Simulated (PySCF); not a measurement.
From one molecule to another.

First species: C₅H₄F₄O₂.
Z-matrix (Å and degrees, GFN2-xTB geometry), rows numbered from 1:
```
F 
C   1  1.3375
C   2  1.3362  1  127.34
O   3  1.3501  2  127.84  1     0.02
C   4  1.3685  3  117.05  2  -174.06
F   5  1.3326  4  107.20  3  -168.79
F   5  1.3495  4  110.93  3    74.95
O   3  1.3583  2  113.61  1  -178.44
C   8  1.4313  3  107.76  2     2.66
C   2  1.4989  1  122.84  3   178.53
F  10  1.3853  2  111.92  1   -68.63
H   5  1.1039  4  114.21  3   -47.30
H   9  1.0923  8  107.98  3   114.58
H   9  1.0921  8  108.26  3  -126.50
H  10  1.0945  2  114.43  1    51.05
```

Second species: C4H11N3SSi.
InChI=1S/C4H11N3SSi/c1-7-4-9(6,3-5)8-2/h7H,4,6H2,1-2H3/t9-/m0/s1

Levels: PBE0/pcSseg-1 for dipole moment, HOMO energy, LUMO energy and HOMO–LUMO gap; GFN2-xTB for rotational constant A and rotational constant C. Geometries: GFN2-xTB. Each species is one conformer at its optimised geometry, gas phase, non-relativistic unless stated; the electronic structure was computed with PySCF and density fitting.

Dipoles, sizes and rotational constants follow the conformer. The torsions of the flexible species, by atom-mapped SMILES:
- `[F:1][C:2]1=[C:3]([O:4][CH:5]([F:6])[F:7])[O:8][CH2:9][C@H:10]1[F:11]`: C2–C3–O4–C5 -174°, C3–O4–C5–F6 -169°
- `[CH3:1][NH:2][CH2:3][Si@:4]([NH2:5])([C:6]#[N:7])[S:8][CH3:9]`: C1–N2–C3–Si4 73°, N2–C3–Si4–N5 43°, C3–Si4–S8–C9 -59°, H–N5–Si4–C3 -35°, H–N5–Si4–C3 178°

Question: Which of the two has the higher rotational constant A, and by how much?

Answer: The first: 2.272 GHz against 1.501 GHz, a difference of 0.771 GHz.

Question: Which of the two has the higher HOMO–LUMO gap, and by how much?

Answer: The first: 7.09 eV against 6.43 eV, a difference of 0.66 eV.

Question: Which has the higher dipole moment?

Answer: The second: 5.14 D against 3.28 D, a difference of 1.86 D.

Question: Which has the higher rotational constant C?

Answer: The second: 0.651 GHz against 0.535 GHz, a difference of 0.116 GHz.

Question: Which has the higher HOMO energy?

Answer: The second: -6.81 eV against -6.92 eV, a difference of 0.11 eV.

Question: Which of the two has the higher LUMO energy, and by how much?

Answer: The first: 0.17 eV against -0.38 eV, a difference of 0.55 eV.

On the first: The dipole equals about 10.9 × 10⁻³⁰ C·m (1 D = 3.33564 × 10⁻³⁰ C·m).

On the second: In atomic units the dipole is 2.02 e·bohr (1 au = 2.5417 D).

Of two timed runs behind this (PBE0/pcSseg-1 NMR shielding; inputs of 15 to 20 atoms), the shorter needed 66 s of wall time and the longer 88 s, on one thread of Arm Neoverse N1. The hosts were shared with other jobs, which can slow a run.
